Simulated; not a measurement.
`C=C(Br)N[SiH3]` + `N[SiH2]S` → `[SiH3]N[SiH2]S` + `C=C(N)Br`  (ligand exchange at the Si–N bond)

Program: an electronic-structure code. Geometries: PBE0-D4/def2-TZVP. ΔE: electronic, gas phase. CCSD(T)/CBS is the MP2 limit (def2-TZVPP, def2-QZVPP) plus CCSD(T) − MP2 in def2-TZVPP, frozen cores. Functionals use def2-TZVPP. For Br outer-core shells are correlated without core-valence functions, which leaves a few kJ/mol of doubt a bond. Scalar relativity is left out up to krypton. Each species was taken in one conformer, which may not be the lowest.

Question: Is it downhill or uphill in electronic energy at CCSD(T)/CBS, and by how much? (Best estimate.)

Answer: Computed: Downhill: ΔE = -7.4 kJ/mol.

Question: What do these levels give: PBE0-D4, ωB97X-V, r2SCAN, HF/def2-TZVPP, MP2/def2-TZVPP, CCSD/CBS(def2)? (Best estimate.)

Answer: the program gave: PBE0-D4 -8.9, ωB97X-V -8.5, r2SCAN -8.9, HF/def2-TZVPP -11.5, MP2/def2-TZVPP -7.3, CCSD/CBS(def2) -7.8 kJ/mol.

Largest T1 diagnostic among the species: 0.011.

Wall times of runs on species here (8 to 11 atoms): PBE0-D4/def2-TZVPP single point (4 runs), 2.8 to 4.9 s each; CCSD(T)/def2-TZVPP single point (4 runs), 33 s to 5.9 min each. They ran on 2 to 4 threads of Arm Neoverse V1 or Arm Neoverse V2. The hosts were shared, and the program was a development build.
